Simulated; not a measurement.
Program: an electronic-structure code.

input.yaml

```yaml
crystal:
  periodic: [false, false, false]
  atoms:
    - { symbol: Si, position_ang: [-1.977219, 0.100207, -0.538498] }
    - { symbol: Br, position_ang: [-1.569928, -2.100809, -0.413335] }
    - { symbol: H, position_ang: [-1.5332, 0.5952, -1.867942] }
    - { symbol: H, position_ang: [-1.222299, 0.78462, 0.543863] }
    - { symbol: H, position_ang: [-3.437249, 0.32281, -0.362769] }
    - { symbol: H, position_ang: [1.210311, -0.89615, 1.405424] }
    - { symbol: Si, position_ang: [1.94811, 0.056371, 0.53023] }
    - { symbol: H, position_ang: [3.381828, -0.342875, 0.440537] }
    - { symbol: H, position_ang: [1.346113, 0.04756, -0.834392] }
    - { symbol: H, position_ang: [-1.827219, 0.200207, -0.538498] }
basis:
  gaussian: { orbitals: def2-SVP }
hamiltonian:
  xc: b3lyp
  dispersion: d4
neb:
  order_check: false
  images: 7
  f_tol: 0.05
  max_iterations: 8
  initial_path: linear
  final_atoms:
    - { symbol: Si, position_ang: [-1.19293355, 0.81913059, -0.2628376] }
    - { symbol: Br, position_ang: [-0.34804245, -2.95471181, -0.35463612] }
    - { symbol: H, position_ang: [-1.57104285, 0.0869899, -1.50471559] }
    - { symbol: H, position_ang: [-1.54125906, 2.26164121, -0.44065628] }
    - { symbol: H, position_ang: [-1.98340513, 0.28285487, 0.88354244] }
    - { symbol: H, position_ang: [0.60768581, -2.87957763, 0.70451377] }
    - { symbol: Si, position_ang: [1.11932224, 0.62377326, 0.16672384] }
    - { symbol: H, position_ang: [1.38874585, -0.43806432, 1.1824764] }
    - { symbol: H, position_ang: [1.86843685, 0.28630193, -1.07911727] }
    - { symbol: H, position_ang: [1.65249329, 1.911661, 0.70450642] }
```

Launched with:

```bash
$ dft run input.yaml --threads 2 --pin off --max-ram 3072MiB --backend cpu --events-out ev --progress --plain --runs-dir out
```

Question: What happens when this is run, and what is wrong with the input?

Answer: The last atom was typed 0.18 Å from the first. The program accepted the input, but its numbers aren't properties of this system. The calculation hadn't finished when its time ran out.

```
WARN: NEB end point (image 0): max|allowed force component| = 3.675e3 eV/Å (the criterion of neb.relax_end_points is 1.000e-2). That is over neb.f_tol: it is no minimum, so the barrier can be far off. Relax it first
NEB end point (image 8): max|allowed force component| = 5.796e-3 eV/Å (the criterion of neb.relax_end_points is 1.000e-2)
NEB iter   1: max|band force component| = 1.961e2 eV/Å  barrier→ = 0.0000 eV  barrier← = 455.7294 eV  Δτ_max = 0.2000 Å  (624 SCF iters)
NEB iter   2: max|band force component| = 3.917e1 eV/Å  barrier→ = 0.0000 eV  barrier← = 455.7294 eV  Δτ_max = 0.2000 Å  (382 SCF iters)
NEB iter   3: max|band force component| = 2.688e1 eV/Å  barrier→ = 0.0000 eV  barrier← = 455.7294 eV  Δτ_max = 0.2000 Å  (311 SCF iters)
NEB iter   4: max|band force component| = 1.064e1 eV/Å  barrier→ = 0.0000 eV  barrier← = 455.7294 eV  Δτ_max = 0.2000 Å  (252 SCF iters)
Error: SIGTERM received: run cancelled behind 461 evaluations of the mean field
```

Cost: the B3LYP-D4/def2-SVP path search behind this (10 atoms in its input) was stopped at its time limit after 90 s of wall time on 2 threads of AMD EPYC 7B13 (Zen 3), with a peak memory of 0.27 GiB. The host was shared with other jobs. The program was a development build.
